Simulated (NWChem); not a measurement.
|  | SMILES | formula | geometry optimised at |
|---|---|---|---|
| A | C[C@H](F)C=O | C3H5FO | PBE0/def2-SVP |
| B | [CH3][Ge][I] | CH3GeI, singlet | PBE-D3(BJ)/def2-SVP |
| C | [SiH3][Sn][Br] | SnSiH3Br, singlet | PBE-D3(BJ)/def2-SVP |
| D | C[O][Sn][F] | CH3FOSn, singlet | PBE0/def2-SVP |

Question: Rank by static isotropic polarisability, lowest first, as NWChem gives it at B3LYP/def2-SVPD; def2 core potentials past Kr. Flexible species stand in one conformer each, which need not be the lowest.

Answer: A (41.9 bohr³), D (57.1 bohr³), B (88.0 bohr³), C (105.3 bohr³)
